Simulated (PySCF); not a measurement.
Gas-phase reaction: 2 H₂CSiH₂ + CH₂FCF₃ + 2 F₂ = 2 CH₃SiF₃ + 2 CH₂F

Computed with PySCF and rigid-rotor harmonic-oscillator thermochemistry at 1 bar. † marks an energy on the PBE0/def2-TZVP geometry and frequencies; other levels use their own. CCSD(T) freezes the core. 6-31G* has spherical d functions here. Open shells (unrestricted): CH₂F (multiplicity 2); the rest are closed-shell singlets. B3LYP is the form with VWN-RPA correlation. H₂CSiH₂, CH₂F: computed as isolated molecules; such fragments, hydroxides, amides, oligomers or adducts are transient or little studied in the gas. CCSD(T) isn't extrapolated to the basis-set limit; its ΔH°(298 K) is -1891.5 kJ in def2-SVP and -2061.8 kJ in def2-TZVPP. The harmonic model lacks anharmonicity and excited electronic states, which grow with temperature; levels with a mode under 35 cm⁻¹ are left out. Internal rotation in CH₂FCF₃, CH₃SiF₃ is treated as a harmonic vibration of one conformer, which makes the entropy rough.

ΔH° and ΔS° at 298 K: B3LYP/6-31G* -1951 kJ, -111 J/K; BLYP/def2-TZVP† -1953 kJ, -108 J/K; CCSD(T)/def2-SVP† -1891 kJ, -108 J/K; CCSD(T)/def2-TZVPP† -2062 kJ, -108 J/K; HF/6-31G* -2242 kJ, -108 J/K; PBE0/def2-SVP† -1907 kJ, -108 J/K.

Q: With the heat capacities included, give log10 K (1 bar) at 600, 800, 1000, 1200, 1600 K from B3LYP/6-31G*, BLYP/def2-TZVP†, CCSD(T)/def2-SVP†, CCSD(T)/def2-TZVPP†, HF/6-31G*, PBE0/def2-SVP†.

A: 
| T (K) | B3LYP/6-31G* | BLYP/def2-TZVP† | CCSD(T)/def2-SVP† | CCSD(T)/def2-TZVPP† | HF/6-31G* | PBE0/def2-SVP† |
|---|---|---|---|---|---|---|
| 600 | 164.1 | 164.4 | 159.1 | 173.9 | 189.6 | 160.5 |
| 800 | 121.6 | 122.0 | 118.0 | 129.1 | 140.8 | 119.0 |
| 1000 | 96.1 | 96.5 | 93.3 | 102.2 | 111.5 | 94.1 |
| 1200 | 79.1 | 79.5 | 76.8 | 84.2 | 92.0 | 77.5 |
| 1600 | 57.9 | 58.2 | 56.2 | 61.8 | 67.6 | 56.7 |
